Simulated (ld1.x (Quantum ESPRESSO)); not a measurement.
## Scattering properties, PAW potential for iron

Fe, PAW, made with ld1.x (Quantum ESPRESSO) 7.5 (LDA (PZ), fully relativistic). Core [Ne], reference 3s2 3p6 3d6 4s2 4p0. Waves: 3s (bound): rcut 1.10, rcutus 1.35 bohr; 4s (bound): rcut 1.10, rcutus 1.35 bohr; 3p (bound): rcut 1.45, rcutus 1.90 bohr; 4p (bound, empty): rcut 1.45, rcutus 1.90 bohr; 3d (bound): rcut 0.85, rcutus 0.90 bohr; 3d channel at 0.3 Ry: rcut 0.85, rcutus 0.90 bohr. Local part: all-electron potential smoothed inside 1.85 bohr (lloc = -2). Core correction: Bessel-smoothed model core, default radius (core density twice the valence density). Augmentation charge: PSQ, inside the norm-conserving radii.

Open shells are filled in proportion to 2j + 1 (rel_dist='average').

The phase is arctan(r·u′/u) with u = r·R(r), unwrapped; energies in Ry, scanned from -9 to 5 Ry. A pole is an energy at which the radial function vanishes at the test radius. The pseudo phase is shifted by a multiple of π to meet the all-electron one at the reference energy, and phase errors are pseudo minus all-electron; the curves can meet again beyond the range given. Levels narrower than the energy grid can be missing from the lists of poles.

For each channel, where are the poles, and over which energies does the pseudopotential scatter like the atom?

```json
{"channel": "s", "radius (bohr)": "2.06", "reference energy (Ry)": "-0.40", "poles, all-electron": "-6.82, 4.22", "poles, pseudo": "-6.82, 4.24", "unbroken range about the reference energy with phases within 0.05 rad": "the whole range", "phase error 1 Ry above the reference energy (rad)": "+0.000"}
{"channel": "p1/2", "radius (bohr)": "2.06", "reference energy (Ry)": "-0.11", "poles, all-electron": "-4.38", "poles, pseudo": "-4.38", "unbroken range about the reference energy with phases within 0.05 rad": "the whole range", "phase error 1 Ry above the reference energy (rad)": "+0.011"}
{"channel": "p3/2", "radius (bohr)": "2.06", "reference energy (Ry)": "-0.10", "poles, all-electron": "-4.26", "poles, pseudo": "-4.26", "unbroken range about the reference energy with phases within 0.05 rad": "the whole range", "phase error 1 Ry above the reference energy (rad)": "+0.010"}
{"channel": "d3/2", "radius (bohr)": "2.06", "reference energy (Ry)": "-0.58", "poles, all-electron": "-0.21", "poles, pseudo": "-0.21", "unbroken range about the reference energy with phases within 0.05 rad": "the whole range", "phase error 1 Ry above the reference energy (rad)": "-0.000"}
{"channel": "d5/2", "radius (bohr)": "2.06", "reference energy (Ry)": "-0.57", "poles, all-electron": "-0.20", "poles, pseudo": "-0.20", "unbroken range about the reference energy with phases within 0.05 rad": "the whole range", "phase error 1 Ry above the reference energy (rad)": "-0.000"}
```

The ghost test of this file was not conclusive.

Phases in the p1/2 channel:

```csv
E (Ry),all-electron,pseudo
-9.00,1.398,1.400
-8.76,1.395,1.397
-8.52,1.393,1.394
-8.28,1.389,1.391
-8.04,1.386,1.387
-7.80,1.382,1.384
-7.56,1.378,1.380
-7.32,1.374,1.376
-7.08,1.369,1.371
-6.84,1.364,1.366
-6.60,1.359,1.360
-6.36,1.352,1.354
-6.12,1.345,1.346
-5.88,1.335,1.337
-5.64,1.324,1.325
-5.40,1.307,1.309
-5.16,1.282,1.284
-4.92,1.228,1.230
-4.68,0.985,0.989
-4.44,-1.467,-1.467
-4.20,-1.692,-1.691
-3.96,-1.747,-1.745
-3.72,-1.775,-1.774
-3.48,-1.795,-1.794
-3.24,-1.812,-1.810
-3.00,-1.827,-1.826
-2.76,-1.843,-1.841
-2.52,-1.858,-1.857
-2.28,-1.875,-1.874
-2.04,-1.894,-1.893
-1.80,-1.915,-1.914
-1.56,-1.938,-1.937
-1.32,-1.966,-1.965
-1.08,-1.998,-1.998
-0.84,-2.037,-2.037
-0.60,-2.085,-2.085
-0.36,-2.145,-2.145
-0.12,-2.223,-2.223
0.12,-2.326,-2.326
0.36,-2.467,-2.466
0.60,-2.661,-2.657
0.84,-2.921,-2.912
1.08,-3.237,-3.219
1.32,-3.557,-3.533
1.56,-3.827,-3.800
1.80,-4.031,-4.003
2.04,-4.178,-4.152
2.28,-4.287,-4.261
2.52,-4.368,-4.343
2.76,-4.431,-4.406
3.00,-4.481,-4.457
3.24,-4.521,-4.497
3.48,-4.555,-4.531
3.72,-4.584,-4.559
3.96,-4.608,-4.583
4.20,-4.630,-4.604
4.44,-4.649,-4.623
4.68,-4.667,-4.639
4.92,-4.682,-4.654
```

Run time: the calculation behind this took 2.4 s of wall time on one thread (processor not recorded).
